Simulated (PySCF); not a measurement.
H$_{3}$Si, charge +1, singlet, at a GFN2-xTB geometry (a state made from the parent by changing its charge).

Input for PySCF:
```python
from pyscf import gto, scf, dft

mol = gto.M(
    atom='''
Si   -0.00000000    0.00000000    0.00000000
H    -0.62465416    1.32501273   -0.00175115
H     1.45896702   -0.12200863   -0.04882359
H    -0.83431286   -1.20300410    0.05057475
''',
    basis='sto-3g',
    charge=1,
    verbose=4,
)

mf = dft.RKS(mol)
mf.xc = 'pbe0'
mf.kernel()
mf.analyze()
```

Task: What does this run give for the HOMO energy, HOMO-LUMO gap, total energy, number of basis functions, nuclear repulsion energy?

Result: 
```yaml
HOMO energy: -17.29 eV
HOMO-LUMO gap: 8.67 eV
total_energy: -287.5036 Eh
number_of_basis_functions: 12
nuclear_repulsion_energy: 15.7980 Eh
```
